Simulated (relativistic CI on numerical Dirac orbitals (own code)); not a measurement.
# Slater and spin-orbit integrals, Og LXXVII

Method of calculation: Dirac-Coulomb-Breit CI, separate exchange-only KLI orbitals for each configuration, QED by a radiative potential, unscaled Slater integrals (own radial code, finite nucleus).

Slater integrals F^k, G^k are unscaled and averaged over j, outside the closed core [Ar] 3d10; ζ comes from projecting the Hamiltonian with its Breit term on Σ l·s of the shell.

- 4s²4p⁶4d⁶: F^2(4d,4d) = 449030, F^4(4d,4d) = 305560, ζ(4d) = 651310 cm⁻¹; <r>(4d) = 0.2196, <r^2>(4d) = 0.05542 (bohr units).
- 4s²4p⁶4d⁵4f: F^2(4d,4d) = 448860, F^4(4d,4d) = 305440, ζ(4d) = 650850, F^2(4d,4f) = 455930, F^4(4d,4f) = 294350, G^1(4d,4f) = 427940, G^3(4d,4f) = 306030, G^5(4d,4f) = 228240, ζ(4f) = 149610 cm⁻¹; <r>(4d) = 0.2198, <r^2>(4d) = 0.05547, <r>(4f) = 0.2002, <r^2>(4f) = 0.04511 (bohr units).
- 4s²4p⁵4d⁷: ζ(4p) = 6.6603e+06, F^2(4d,4d) = 449030, F^4(4d,4d) = 305550, F^2(4p,4d) = 448150, G^1(4p,4d) = 541730, G^3(4p,4d) = 346790, ζ(4d) = 650780 cm⁻¹; <r>(4p) = 0.2148, <r^2>(4p) = 0.05294, <r>(4d) = 0.2196, <r^2>(4d) = 0.05542 (bohr units).

(1) Give the Racah parameters of the d shell in 4s²4p⁶4d⁶.

Averages of the first 10 configurations, taken without configuration mixing, which lowers the lowest level and can move excited configurations by several eV; other configurations of the list can lie among them:

| Configuration | Parity | States | Average energy above the lowest level (eV) |
| --- | --- | --- | --- |
| 4s²4p⁶4d⁶ | even | 210 | 330.6 |
| 4s²4p⁶4d⁵4f | odd | 3528 | 856.1 |
| 4s²4p⁵4d⁷ | odd | 720 | 1237.7 |
| 4s²4p⁴4d⁸ | even | 675 | 2150.9 |
| 4s4p⁶4d⁷ | even | 240 | 2318.9 |
| 4s4p⁶4d⁶4f | odd | 5880 | 2839.7 |
| 4s²4p⁶4d⁵5s | even | 504 | 1854.7 |
| 4p⁶4d⁸ | even | 45 | 4317.1 |
| 4s²4p⁶4d⁵5p | odd | 1512 | 2337.6 |
| 4s²4p⁶4d⁴5s² | even | 210 | 3393.3 |

Results:

(1) B = F²/49 − 5F⁴/441 = 5700 cm⁻¹ and C = 35F⁴/441 = 24251 cm⁻¹.

Timing: the run behind this took 3.5 s (wall time) on one thread (processor not recorded).
